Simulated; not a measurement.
Computed with an electronic-structure code on PBE0-D4/def2-TZVP structures; ΔE is electronic, products minus reactants. CCSD(T)/CBS is the MP2 limit (def2-TZVPP, def2-QZVPP) plus CCSD(T) − MP2 in def2-TZVPP, frozen cores. Functionals use def2-TZVPP. B3LYP here is the variant with VWN-RPA as its local correlation; programs differ in this. For Ge, Se outer-core shells are correlated without core-valence functions, which leaves a few kJ/mol of doubt a bond. Scalar relativity is left out up to krypton. One conformer a species, not always the lowest.

Consider the formal exchange of groups at the Se–C bond: `[SeH][CH]1[CH2][GeH2]1` + `F[SiH2]O[SiH3]` → `F[SiH]([SeH])O[SiH3]` + `[CH2]1[CH2][GeH2]1`.

`[SeH][CH]1[CH2][GeH2]1`:

Cartesian coordinates in Å:
```
Se 0.372 0.524 2.162
C -0.523 0.054 0.521
C 0.003 -1.204 -0.166
Ge 0.273 0.402 -1.221
H 0.341 1.980 1.966
H -1.603 0.119 0.594
H -0.737 -1.930 -0.486
H 0.893 -1.656 0.260
H 1.655 1.034 -1.247
H -0.674 0.676 -2.382
```

`F[SiH2]O[SiH3]`:

Z-matrix (Å, degrees):
```
Si
O 1 1.616
F 1 1.594 2 109.6
H 1 1.480 2 110.5 3 117.7
H 1 1.476 2 108.7 3 -117.5
Si 2 1.641 1 148.9 3 -67.9
H 6 1.483 2 109.6 1 90.2
H 6 1.486 2 109.9 1 -30.3
H 6 1.482 2 108.1 1 -150.1
```

`F[SiH]([SeH])O[SiH3]`:

Cartesian coordinates in Å:
```
F -1.045 2.384 0.137
Si -0.002 1.381 -0.518
Se -0.930 0.338 -2.302
O 0.443 0.346 0.639
Si 0.568 -1.246 1.035
H 1.153 2.158 -1.002
H -2.007 -0.224 -1.474
H -0.720 -1.936 0.772
H 0.895 -1.319 2.477
H 1.644 -1.882 0.235
```

`[CH2]1[CH2][GeH2]1`:

Z-matrix (Å, degrees):
```
C
Ge 1 1.943
C 1 1.525 2 66.9
H 1 1.084 2 117.7 3 109.5
H 1 1.084 2 117.7 3 -109.5
H 2 1.523 1 118.5 3 103.4
H 2 1.523 1 118.5 3 -103.4
H 3 1.084 1 117.0 2 -110.5
H 3 1.084 1 117.0 2 110.5
```

| species | B3LYP energy (Eh) |
| --- | --- |
| `[SeH][CH]1[CH2][GeH2]1` | -4558.43424 |
| `F[SiH2]O[SiH3]` | -757.35658 |
| `F[SiH]([SeH])O[SiH3]` | -3158.97864 |
| `[CH2]1[CH2][GeH2]1` | -2156.85249 |

Question: Work out ΔE.

Answer: ΔE = (-3158.97864) + (-2156.85249) − (-4558.43424) − (-757.35658) = -0.04031 Eh = -1.10 eV. CCSD(T)/CBS gives -1.11 eV.

Largest T1 diagnostic among the species: 0.011.

In def2-TZVPP, CCSD(T) changes the Hartree–Fock value by +0.04 eV (the triples alone add +0.01 eV) and MP2 changes it by +0.06 eV.

Wall times of runs on species here (9 to 10 atoms): PBE0-D4/def2-TZVPP single point (4 runs), 2.9 to 3.9 s each; MP2/def2-QZVPP single point (4 runs), 19 to 33 s each; PBE0-D4/def2-TZVP relaxation (4 runs), 20 s to 2.9 min each; CCSD(T)/def2-TZVPP single point (4 runs), 67 s to 4.5 min each; PBE0-D4/def2-TZVP vibrational analysis (3 runs), 2.1 to 2.3 min each. They ran on 2 to 4 threads of Arm Neoverse V1 (where recorded). Some hosts were shared, and the program was a development build.
